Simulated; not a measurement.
Ag3+, 44 electrons, occupied as [Kr] 4d8 (the NIST ground configuration).

All-electron calculation, scalar-relativistic Kohn-Sham, PBE, spin-polarised, spherical densities, finite nucleus; open shells are filled with parallel spins first (spin-orbit coupling, left out, can overturn this in heavy ions); Fermi nuclear charge, rms radius 4.5454 fm. Program: a radial shooting solver on a logarithmic mesh with Libxc functionals.

Energy parts (eV):
part                       energy
total                 -144588.430
kinetic                150210.044
electron-nucleus      -347796.689
Hartree                 57022.142
exchange-correlation    -4023.927

Orbitals (lengths in bohr, moments of r in powers of bohr; <r^-3> diverges for s and p1/2; r(max) is where P^2 peaks; r(90%) holds 90 % of the orbital's charge):
| orbital | occ. | eigenvalue (eV) | <r^-3> | r(max) | r(90%) | <r^2> |
|---|---|---|---|---|---|---|
| 1s up | 1 | -25368.66 | - | 0.02016 | 0.0558 | 0.001308 |
| 1s down | 1 | -25368.67 | - | 0.02016 | 0.0558 | 0.001308 |
| 2s up | 1 | -3769.233 | - | 0.1140 | 0.208 | 0.02146 |
| 2s down | 1 | -3768.824 | - | 0.1140 | 0.208 | 0.02146 |
| 2p up | 3 | -3385.010 | 3778 | 0.09114 | 0.192 | 0.01691 |
| 2p down | 3 | -3384.699 | 3778 | 0.09114 | 0.192 | 0.01691 |
| 3s up | 1 | -723.2509 | - | 0.3326 | 0.543 | 0.1553 |
| 3s down | 1 | -723.0505 | - | 0.3326 | 0.543 | 0.1553 |
| 3p up | 3 | -597.0699 | 675.3 | 0.3258 | 0.553 | 0.1569 |
| 3p down | 3 | -596.8393 | 675.2 | 0.3258 | 0.553 | 0.1568 |
| 3d up | 5 | -398.1516 | 92.27 | 0.2738 | 0.547 | 0.1424 |
| 3d down | 5 | -397.7865 | 92.25 | 0.2739 | 0.547 | 0.1423 |
| 4s up | 1 | -134.4356 | - | 0.8214 | 1.31 | 0.9291 |
| 4s down | 1 | -132.8282 | - | 0.8205 | 1.31 | 0.9275 |
| 4p up | 3 | -97.5951 | 113.8 | 0.8740 | 1.45 | 1.112 |
| 4p down | 3 | -95.9400 | 114.2 | 0.8729 | 1.45 | 1.112 |
| 4d up | 5 | -44.4769 | 10.11 | 1.011 | 1.93 | 1.830 |
| 4d down | 3 | -42.8741 | 10.05 | 1.010 | 1.95 | 1.858 |

The highest occupied level is 4d down at -42.874 eV. The density falls to 0.001 e/bohr^3 at r = 3.08 bohr. Spin moment in Bohr magnetons: 2.

Time and hardware: the run behind this took 0.18 s of wall time on one thread (processor not recorded).
